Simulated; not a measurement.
# Molecular dynamics of CH$_{10}$OSi$_{2}$

Input:

```yaml
crystal:
  periodic: [false, false, false]
  atoms:
    - { symbol: Si, position_ang: [-0.7792, 0.205, -0.5024] }
    - { symbol: Si, position_ang: [0.3975, -1.8208, 0.6259] }
    - { symbol: H, position_ang: [0.0228, -0.1635, -1.6744] }
    - { symbol: H, position_ang: [-1.5688, 0.2672, 0.7206] }
    - { symbol: O, position_ang: [-2.0424, 0.9262, -1.2685] }
    - { symbol: H, position_ang: [0.7431, 0.0167, 0.5008] }
    - { symbol: C, position_ang: [0.8397, 1.4047, 0.3144] }
    - { symbol: H, position_ang: [1.5784, -2.1893, 1.422] }
    - { symbol: H, position_ang: [-0.7259, -2.3313, 1.4147] }
    - { symbol: H, position_ang: [0.4846, -2.7147, -0.534] }
    - { symbol: H, position_ang: [-2.0953, 1.1503, -2.194] }
    - { symbol: H, position_ang: [1.8545, 1.3307, -0.0747] }
    - { symbol: H, position_ang: [0.4299, 2.3112, -0.1346] }
    - { symbol: H, position_ang: [0.861, 1.6074, 1.3842] }
magnetization:
  spin_polarized: true
basis:
  gaussian: { orbitals: STO-3G }
hamiltonian:
  xc: r2scanh
  dispersion: d4
md:
  timestep: 0.5
  n_steps: 150
  ensemble: nve
  temperature: 1000.0
  initial_velocities: maxwell_boltzmann
  seed: 32375
```

Run as:

```bash
$ dft run input.yaml --threads 1 --pin off --max-ram 2048MiB --backend cpu --events-out ev --progress --plain --runs-dir out
```

It starts from a rough guess of a transition structure, not a stationary point.

Output, in part (step lines, the closing report, with atoms numbered from 0):

```
md step     0: t =     0.00 fs  T =  1000.0 K  F+E_penalty+E_count = -18770.37274761 eV  E_kin = 1.551120 eV  conserved = -18768.82162762 eV  (26 SCF iters)
[... lines left out ...]
Total energy: -18773.18671264 eV, -689.9018867666 hartree
Atom 0 at    -1.098213     1.100646    -0.631329 Å, force     2.677460    -8.154657     3.047340 eV/Å
Atom 1 at     1.091380    -3.422113     1.339447 Å, force    -0.632976    -0.156185    -3.836507 eV/Å
Atom 2 at    -0.345127    -0.365214    -0.982424 Å, force    -1.739137     3.148984     0.240420 eV/Å
Atom 3 at    -1.650762     0.750506     0.706416 Å, force    -0.129167     0.744279    -1.040495 eV/Å
Atom 4 at    -2.195568     1.666055    -1.608987 Å, force    -3.722992     1.958821    -5.037418 eV/Å
Atom 5 at     0.892246    -3.381546     2.624034 Å, force    -0.864344     1.039133     4.862430 eV/Å
Atom 6 at     0.151049     2.309393    -0.579554 Å, force     3.507966     1.789544    -0.310982 eV/Å
Atom 7 at     0.475484    -4.630658     0.997170 Å, force     0.009979    -1.199610    -0.783022 eV/Å
Atom 8 at     0.643934    -2.425954     0.460783 Å, force    -1.427818     1.024976    -0.049997 eV/Å
Atom 9 at     2.399247    -3.211445     1.047408 Å, force     2.916022    -0.709470    -0.189164 eV/Å
Atom 10 at    -1.800072     1.975284    -2.539779 Å, force    -0.586370    -0.886880     2.377561 eV/Å
Atom 11 at     0.262023     2.652978    -1.661982 Å, force     0.787534    -0.193274     1.934939 eV/Å
Atom 12 at    -0.188559     3.133019     0.026630 Å, force    -0.002383     0.872708     0.063160 eV/Å
Atom 13 at     1.088162     1.926089    -0.080057 Å, force    -0.793773     0.721631    -1.278266 eV/Å
Dipole moment:     0.111368     0.148411    -0.130320 e Å
```

The steps, from the saved trajectory:

| time (fs) | T (K) | potential energy less start (eV) | conserved less start (meV/atom) |
| --- | --- | --- | --- |
| 0.0 | 1000 | 0.000 | 0.00 |
| 2.5 | 760 | 0.382 | 0.71 |
| 5.0 | 1385 | -0.595 | 0.15 |
| 7.5 | 1809 | -1.264 | -0.62 |
| 10.0 | 1681 | -1.049 | 0.47 |
| 12.5 | 2552 | -2.410 | -0.24 |
| 15.0 | 2089 | -1.685 | 0.32 |
| 17.5 | 2308 | -2.025 | 0.31 |
| 20.0 | 2670 | -2.601 | -0.80 |
| 22.5 | 2243 | -1.920 | 0.61 |
| 25.0 | 3133 | -3.312 | -0.27 |
| 27.5 | 2833 | -2.840 | 0.28 |
| 30.0 | 2954 | -3.028 | 0.25 |
| 32.5 | 3121 | -3.301 | -0.74 |
| 35.0 | 2110 | -1.704 | 1.31 |
| 37.5 | 3091 | -3.248 | -0.36 |
| 40.0 | 3023 | -3.132 | 0.39 |
| 42.5 | 3321 | -3.598 | 0.14 |
| 45.0 | 3649 | -4.114 | -0.37 |
| 47.5 | 2596 | -2.463 | 0.86 |
| 50.0 | 2731 | -2.688 | -0.21 |
| 52.5 | 2590 | -2.464 | 0.16 |
| 55.0 | 2590 | -2.458 | 0.58 |
| 57.5 | 3538 | -3.941 | -0.31 |
| 60.0 | 3111 | -3.271 | 0.31 |
| 62.5 | 3178 | -3.382 | -0.31 |
| 65.0 | 3112 | -3.275 | 0.01 |
| 67.5 | 2589 | -2.456 | 0.65 |
| 70.0 | 3307 | -3.580 | -0.04 |
| 72.5 | 3351 | -3.653 | -0.42 |
| 75.0 | 2816 | -2.814 | 0.20 |

The run went to its last step. The conserved energy stayed within 1.4 meV per atom of its start (net change 0.2 meV per atom), so the integration is sound. The system heated up, since it started high on the potential surface and ran downhill. A run of 0.075 ps of so small a system gives no equilibrium averages. The orbitals stay closed-shell, which can raise the energy where a bond breaks towards radicals; this wasn't checked here. Limits of this set-up: minimal basis.

The step under study would form Si1–C7, Si2–H6 and break Si1–Si2, H6–C7. These pairs go: Si1–C7 2.17 → 1.74 Å, Si2–H6 1.87 → 1.30 Å, Si1–Si2 2.60 → 5.40 Å, H6–C7 1.40 → 6.57 Å. In the last frame they stand as after the step (other bonds may differ from the relaxed reactants and products). It ends as CH6OSi + H4Si. Pairs count as bonded within 1.25 times the sum of covalent radii (0.12 Å more for H–H).

Last frame:

```xyz
14
Properties=species:S:1:pos:R:3
Si -1.098 1.101 -0.631
Si 1.091 -3.422 1.339
H -0.345 -0.365 -0.982
H -1.651 0.750 0.706
O -2.196 1.666 -1.609
H 0.892 -3.381 2.624
C 0.151 2.309 -0.580
H 0.475 -4.631 0.997
H 0.644 -2.426 0.461
H 2.399 -3.211 1.047
H -1.800 1.975 -2.540
H 0.262 2.653 -1.662
H -0.189 3.133 0.027
H 1.088 1.926 -0.080
```

Time of the run: 8.1 min on 1 CPU thread of a shared host.
